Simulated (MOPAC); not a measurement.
MOPAC input (PM3):

```
PM3 PRECISE GNORM=0.05 LET XYZ CHARGE=-1 GEO-OK AUX(PRECISION=9) THREADS=1
C4H10N

C    -0.44991161 1    1.39431448 1   -0.49332290 1
C    -0.38828975 1   -0.12300563 1   -0.34327953 1
C    -1.71428859 1   -0.69467731 1    0.15517120 1
C     0.80659337 1   -0.52212586 1    0.55240168 1
N     2.02396280 1   -0.08490740 1   -0.02513007 1
H     0.56003119 1    1.73831203 1   -0.72661989 1
H    -0.75924994 1    1.85712399 1    0.45285797 1
H    -1.15654925 1    1.71191139 1   -1.27042991 1
H    -0.16869345 1   -0.54935201 1   -1.33076166 1
H    -1.65690951 1   -1.78341046 1    0.25393514 1
H    -2.54474858 1   -0.45703698 1   -0.52013322 1
H    -1.96368111 1   -0.28621460 1    1.14116079 1
H     0.68190076 1   -1.64211643 1    0.70608689 1
H     0.55129070 1   -0.10864403 1    1.57520187 1
H     2.76424902 1   -0.21325514 1    0.66878965 1
```

Output:

```
 *******************************************************************************
 **                                                                           **
 **                              MOPAC v23.2.5                                **
 **                                                                           **
 *******************************************************************************
 ** MOPAC's Digital Object Identifier: https://doi.org/10.5281/zenodo.6511958 **
 **                                                                           **
 ** Please cite the open-source release paper for use of this MOPAC version:  **
 ** J. E. Moussa and J. J. P. Stewart (2026)                                  **
 ** MOPAC: An open-source semiempirical molecular orbital program             **
 ** J. Open Source Softw., 11(119), 8025, https://doi.org/10.21105/joss.08025 **
 *******************************************************************************

                              PM3 CALCULATION RESULTS

 *******************************************************************************
 *  PM3        - The PM3 Hamiltonian to be used
 *  GEO-OK     - OVERRIDE INTERATOMIC DISTANCE AND OTHER SAFETY CHECKS
 *
 *
 *
 *                 CHARGE ON SYSTEM = -1
 *
 *
 *
 *  LET        - OVERRIDE SOME SAFETY CHECKS
 *  PRECISE    - TIGHTER CRITERIA TO BE USED
 *  XYZ        - CARTESIAN COORDINATE SYSTEM TO BE USED
 *  GNORM      - EXIT WHEN GRADIENT NORM DROPS BELOW 0.050
 *  AUX        - OUTPUT AUXILIARY INFORMATION
 *******************************************************************************
PM3 PRECISE GNORM=0.05 LET XYZ CHARGE=-1 GEO-OK AUX(PRECISION=9) THREADS=1
 C4H10N

   ATOM   CHEMICAL          X               Y               Z
  NUMBER   SYMBOL      (ANGSTROMS)     (ANGSTROMS)     (ANGSTROMS)

     1       C         -0.44991161  *   1.39431448  *  -0.49332290  *
     2       C         -0.38828975  *  -0.12300563  *  -0.34327953  *
     3       C         -1.71428859  *  -0.69467731  *   0.15517120  *
     4       C          0.80659337  *  -0.52212586  *   0.55240168  *
     5       N          2.02396280  *  -0.08490740  *  -0.02513007  *
     6       H          0.56003119  *   1.73831203  *  -0.72661989  *
     7       H         -0.75924994  *   1.85712399  *   0.45285797  *
     8       H         -1.15654925  *   1.71191139  *  -1.27042991  *
     9       H         -0.16869345  *  -0.54935201  *  -1.33076166  *
    10       H         -1.65690951  *  -1.78341046  *   0.25393514  *
    11       H         -2.54474858  *  -0.45703698  *  -0.52013322  *
    12       H         -1.96368111  *  -0.28621460  *   1.14116079  *
    13       H          0.68190076  *  -1.64211643  *   0.70608689  *
    14       H          0.55129070  *  -0.10864403  *   1.57520187  *
    15       H          2.76424902  *  -0.21325514  *   0.66878965  *

          CARTESIAN COORDINATES

    NO.       ATOM           X           Y           Z

     1         C         -0.4499      1.3943     -0.4933
     2         C         -0.3883     -0.1230     -0.3433
     3         C         -1.7143     -0.6947      0.1552
     4         C          0.8066     -0.5221      0.5524
     5         N          2.0240     -0.0849     -0.0251
     6         H          0.5600      1.7383     -0.7266
     7         H         -0.7592      1.8571      0.4529
     8         H         -1.1565      1.7119     -1.2704
     9         H         -0.1687     -0.5494     -1.3308
    10         H         -1.6569     -1.7834      0.2539
    11         H         -2.5447     -0.4570     -0.5201
    12         H         -1.9637     -0.2862      1.1412
    13         H          0.6819     -1.6421      0.7061
    14         H          0.5513     -0.1086      1.5752
    15         H          2.7642     -0.2133      0.6688

  H: (PM3): J. J. P. STEWART, J. COMP. CHEM. 10, 209 (1989).
  C: (PM3): J. J. P. STEWART, J. COMP. CHEM. 10, 209 (1989).
  N: (PM3): J. J. P. STEWART, J. COMP. CHEM. 10, 209 (1989).

           Empirical Formula: C4 H10 N  =    15 atoms

      MOLECULAR POINT GROUP   :   C1

      RHF CALCULATION, NO. OF DOUBLY OCCUPIED LEVELS = 16

          Geometry optimization using EF

          DIAGONAL MATRIX USED AS START HESSIAN

 CYCLE:     1  GRAD.:    55.831 HEAT:  5.711079
 CYCLE:     2  GRAD.:   290.410 HEAT:  25.68550
 CYCLE:     3  GRAD.:   109.196 HEAT:  8.895968
 CYCLE:     4  GRAD.:   280.903 HEAT:  19.19308
 CYCLE:     5  GRAD.:   114.891 HEAT:  9.017666
 CYCLE:     6  GRAD.:   211.090 HEAT:  17.98883
 CYCLE:     7  GRAD.:   127.466 HEAT:  9.470045
 CYCLE:     8  GRAD.:   174.783 HEAT:  14.20362
 CYCLE:     9  GRAD.:   163.425 HEAT:  15.01265
 CYCLE:    10  GRAD.:   148.813 HEAT:  11.43468
 CYCLE:    11  GRAD.:   191.188 HEAT:  16.01964
 CYCLE:    12  GRAD.:   124.655 HEAT:  9.611250
 CYCLE:    13  GRAD.:   191.244 HEAT:  17.23142
 CYCLE:    14  GRAD.:   204.910 HEAT:  16.53147
 CYCLE:    15  GRAD.:   111.952 HEAT:  9.659957
 CYCLE:    16  GRAD.:   148.116 HEAT:  12.48086
 CYCLE:    17  GRAD.:   162.347 HEAT:  12.39840
 CYCLE:    18  GRAD.:   155.846 HEAT:  13.28497
 CYCLE:    19  GRAD.:   127.124 HEAT:  8.674581
 CYCLE:    20  GRAD.:   240.559 HEAT:  20.71903
 CYCLE:    21  GRAD.:   116.609 HEAT:  9.087280
 CYCLE:    22  GRAD.:   216.889 HEAT:  16.21493
 CYCLE:    23  GRAD.:   111.455 HEAT:  9.688958
 CYCLE:    24  GRAD.:   131.404 HEAT:  10.02807
 CYCLE:    25  GRAD.:    63.238 HEAT:  5.397654
 CYCLE:    26  GRAD.:   193.932 HEAT:  17.14787
 CYCLE:    27  GRAD.:    23.342 HEAT:  4.095054
 CYCLE:    28  GRAD.:    35.952 HEAT:  4.630027
 CYCLE:    29  GRAD.:     7.608 HEAT:  3.877804
 CYCLE:    30  GRAD.:     8.615 HEAT:  3.882125
 CYCLE:    31  GRAD.:     0.877 HEAT:  3.851993
 CYCLE:    32  GRAD.:     0.880 HEAT:  3.848831
 CYCLE:    33  GRAD.:     3.963 HEAT:  3.824231
 CYCLE:    34  GRAD.:     3.607 HEAT:  3.807156
 CYCLE:    35  GRAD.:     1.460 HEAT:  3.791363
 CYCLE:    36  GRAD.:     1.238 HEAT:  3.786241
 CYCLE:    37  GRAD.:     1.545 HEAT:  3.779051
 CYCLE:    38  GRAD.:     1.144 HEAT:  3.771539
 CYCLE:    39  GRAD.:     0.597 HEAT:  3.768694
 CYCLE:    40  GRAD.:     0.499 HEAT:  3.767279
 CYCLE:    41  GRAD.:     0.348 HEAT:  3.766665
 CYCLE:    42  GRAD.:     0.244 HEAT:  3.766275
 CYCLE:    43  GRAD.:     0.354 HEAT:  3.765771
 CYCLE:    44  GRAD.:     0.534 HEAT:  3.765034
 CYCLE:    45  GRAD.:     1.061 HEAT:  3.763219
 CYCLE:    46  GRAD.:     0.786 HEAT:  3.761665
 CYCLE:    47  GRAD.:     1.475 HEAT:  3.760359
 CYCLE:    48  GRAD.:     1.031 HEAT:  3.759150
 CYCLE:    49  GRAD.:     0.188 HEAT:  3.758676
 CYCLE:    50  GRAD.:     0.182 HEAT:  3.758486
 CYCLE:    51  GRAD.:     0.502 HEAT:  3.758373
 CYCLE:    52  GRAD.:     0.128 HEAT:  3.758134
 CYCLE:    53  GRAD.:     0.107 HEAT:  3.758128
 CYCLE:    54  GRAD.:     0.050 HEAT:  3.758085

     GRADIENT =  0.04967 IS LESS THAN CUTOFF =  0.05000

 -------------------------------------------------------------------------------
 PM3 PRECISE GNORM=0.05 LET XYZ CHARGE=-1 GEO-OK AUX(PRECISION=9) THREADS=1
 C4H10N

     GEOMETRY OPTIMISED USING EIGENVECTOR FOLLOWING (EF).
     SCF FIELD WAS ACHIEVED

                              PM3 CALCULATION
                                                       MOPAC v23.2.5 Linux

          FINAL HEAT OF FORMATION =          3.75809 KCAL/MOL =      15.72383 KJ/MOL

          COSMO AREA              =        125.46 SQUARE ANGSTROMS
          COSMO VOLUME            =        115.15 CUBIC ANGSTROMS

          GRADIENT NORM           =          0.04967          =       0.01283 PER ATOM
          IONIZATION POTENTIAL    =          0.964509 EV
          HOMO LUMO ENERGIES (EV) =         -0.965  7.834
          NO. OF FILLED LEVELS    =         16
          MOLECULAR WEIGHT        =         72.1297         POINT GROUP:  C1

          MOLECULAR DIMENSIONS (Angstroms)

            Atom       Atom       Distance
            H    15    H    11     5.40321
            H    10    H     6     3.87502
            H    12    H     9     2.71776

          SCF CALCULATIONS        =         55

   ATOM   CHEMICAL          X               Y               Z
  NUMBER   SYMBOL      (ANGSTROMS)     (ANGSTROMS)     (ANGSTROMS)

     1       C         -0.49769459  *   1.40302795  *  -0.48406516  *
     2       C         -0.36620993  *  -0.10404162  *  -0.36025684  *
     3       C         -1.68014989  *  -0.70116560  *   0.12412879  *
     4       C          0.79208071  *  -0.48218938  *   0.59078221  *
     5       N          2.05334120  *  -0.18283133  *  -0.02615425  *
     6       H          0.45580519  *   1.84353666  *  -0.80325230  *
     7       H         -0.77160933  *   1.86793439  *   0.47329434  *
     8       H         -1.26690640  *   1.69079468  *  -1.21518242  *
     9       H         -0.14443225  *  -0.52112788  *  -1.37199950  *
    10       H         -1.63590213  *  -1.79780654  *   0.15657982  *
    11       H         -2.52068650  *  -0.42759948  *  -0.52886369  *
    12       H         -1.93205704  *  -0.35773839  *   1.13698637  *
    13       H          0.67127836  *  -1.56888056  *   0.85651099  *
    14       H          0.61818194  *   0.03497260  *   1.57356833  *
    15       H          2.74542820  *  -0.34273210  *   0.67758046  *

                             CARTESIAN COORDINATES

   1    C       -0.497694586     1.403027952    -0.484065162
   2    C       -0.366209928    -0.104041621    -0.360256839
   3    C       -1.680149888    -0.701165599     0.124128790
   4    C        0.792080712    -0.482189376     0.590782214
   5    N        2.053341198    -0.182831330    -0.026154252
   6    H        0.455805190     1.843536661    -0.803252300
   7    H       -0.771609330     1.867934391     0.473294342
   8    H       -1.266906399     1.690794682    -1.215182416
   9    H       -0.144432245    -0.521127880    -1.371999495
  10    H       -1.635902128    -1.797806536     0.156579825
  11    H       -2.520686499    -0.427599476    -0.528863686
  12    H       -1.932057037    -0.357738385     1.136986371
  13    H        0.671278356    -1.568880563     0.856510989
  14    H        0.618181936     0.034972600     1.573568334
  15    H        2.745428204    -0.342732099     0.677580456

           Empirical Formula: C4 H10 N  =    15 atoms

      MOLECULAR POINT GROUP   :   C1

                  EIGENVALUES
 -33.43720 -23.29505 -22.87818 -16.25543 -13.98050 -11.35046 -10.43205 -10.03823
  -9.16989  -8.43968  -8.02875  -7.28615  -6.71183  -6.31944  -2.66260  -0.96451
   7.83436   8.05566   8.10483   8.26188   8.55298   8.60200   9.12049   9.42873
   9.61542   9.86159  10.47591  10.55489  12.17665  13.63780

              NET ATOMIC CHARGES AND DIPOLE CONTRIBUTIONS

  ATOM NO.   TYPE          CHARGE      No. of ELECS.   s-Pop       p-Pop
    1          C          -0.093564        4.0936     1.14109     2.95247
    2          C          -0.084737        4.0847     1.18111     2.90363
    3          C          -0.104476        4.1045     1.14595     2.95853
    4          C           0.101407        3.8986     1.15279     2.74580
    5          N          -0.817836        5.8178     1.74492     4.07292
    6          H           0.067362        0.9326     0.93264
    7          H           0.008919        0.9911     0.99108
    8          H          -0.012968        1.0130     1.01297
    9          H           0.058664        0.9413     0.94134
   10          H           0.020018        0.9800     0.97998
   11          H          -0.000536        1.0005     1.00054
   12          H           0.016546        0.9835     0.98345
   13          H          -0.079710        1.0797     1.07971
   14          H          -0.076173        1.0762     1.07617
   15          H          -0.002916        1.0029     1.00292
 DIPOLE           X         Y         Z       TOTAL
 POINT-CHG.    -6.878     1.014    -0.728     6.990
 HYBRID        -0.678    -0.383     1.360     1.567
 SUM           -7.555     0.631     0.632     7.608

          ATOMIC ORBITAL ELECTRON POPULATIONS

     Atom    s        px        py        pz
    1  C   1.14109   1.00052   0.98511   0.96685
    2  C   1.18111   0.94619   0.93129   1.02614
    3  C   1.14595   0.98792   0.98934   0.98127
    4  C   1.15279   0.96727   0.89604   0.88250
    5  N   1.74492   0.94843   1.85685   1.26763
    6  H   0.93264
    7  H   0.99108
    8  H   1.01297
    9  H   0.94134
   10  H   0.97998
   11  H   1.00054
   12  H   0.98345
   13  H   1.07971
   14  H   1.07617
   15  H   1.00292

 **********************
 *                    *
 * JOB ENDED NORMALLY *
 *                    *
 **********************

 == MOPAC DONE ==
```

The dipole moment of an ion depends on the origin.

The geometry given is a B3LYP-D3(BJ)/def2-TZVP minimum.
